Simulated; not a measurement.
Values are calculated unless marked as measured or tabulated.
The xenon ion Xe2+, 52 electrons, occupied as [Kr] 4d10 5s2 5p4. Code: a radial shooting solver on a logarithmic mesh with Libxc functionals. Model: scalar-relativistic Kohn-Sham, exchange-only LDA, spin-unpolarised, spherical densities, finite nucleus; Fermi nuclear charge, rms radius 4.7859 fm.

X-ray form factor f0, the Fourier transform of the density (f0(0) = 52):

sin(theta)/lambda (1/angstrom),f0 (electrons)
0.05,51.225
0.1,49.127
0.15,46.241
0.2,43.116
0.25,40.113
0.3,37.375
0.4,32.674
0.5,28.743
0.6,25.440
0.8,20.616
1,17.575
1.25,14.848
1.5,12.451
2,8.531

Timing: the run behind this took 0.08 s (wall time) on one thread (processor not recorded).
